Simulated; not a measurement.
Input:

Input:
```yaml
crystal:
  periodic: [false, false, false]
  atoms:
    - {symbol: B, position_ang: [-0.69550610, 0.84456933, -0.96910073]}
    - {symbol: H, position_ang: [-1.34476674, 0.15754573, -1.73723420]}
    - {symbol: O, position_ang: [-0.52308448, 2.08483335, -0.86299569]}
    - {symbol: Se, position_ang: [0.23658860, -0.62929762, 0.36130393]}
    - {symbol: H, position_ang: [0.96296081, 0.33705993, 1.20236960]}
basis:
  gaussian:
    orbitals: def2-TZVPD
hamiltonian:
  xc: {name: wB97M-V}
total_charge: -1
output: {forces: true}
```

Question: Which total energy does the run end on?

Answer: -2502.81519 Eh (wB97M-V/def2-TZVPD). The basis has 152 functions.
